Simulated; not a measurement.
Basis sets compared for Ag(en)Br2 (C2H8AgBr2N2). Total charge 0; doublet. Geometry PBE-D4/def2-SVP. The program on 6 threads of Intel Xeon on a shared host; times are rough, and most runs start from earlier orbitals.

Cartesian coordinates in Å:
```
Ag 1.185 -1.241 -0.673
N -1.084 -0.875 -0.333
C -1.271 0.247 0.594
C -0.271 1.368 0.282
N 1.103 0.854 0.326
H -1.498 -0.706 -1.259
H -1.460 -1.770 0.002
H -2.305 0.661 0.580
H -1.091 -0.129 1.623
H -0.457 1.751 -0.744
H -0.444 2.220 0.978
H 1.459 0.742 1.284
H 1.787 1.427 -0.181
Br 3.678 -1.021 -0.898
Br 0.669 -3.527 -1.580
```

In the def2 sets Ag takes a core potential; there is no spin–orbit coupling.

Binding counts from free atoms (Ag doublet, N quartet, C triplet, H doublet, Br doublet) in the same basis, without a counterpoise term.

```
           level  functions  energy (Eh)  HOMO (eV)  LUMO (eV)  binding per atom (eV)  wall time
 PBE-D4/def2-SVP        191   -5484.1332      -4.76      -4.26                   3.53        4 s
PBE0-D4/def2-SVP        191   -5484.3112      -6.18      -3.74                   3.45        7 s
```

Estimate the rows for PBE-D4/def2-TZVP, PBE0-D4/def2-TZVP.


```
            level  functions  energy (Eh)  HOMO (eV)  LUMO (eV)  binding per atom (eV)  wall time
 PBE-D4/def2-TZVP        308   -5485.0067      -4.98      -4.48                   3.50       11 s
PBE0-D4/def2-TZVP        308   -5485.1776      -6.35      -3.91                   3.41       21 s
```
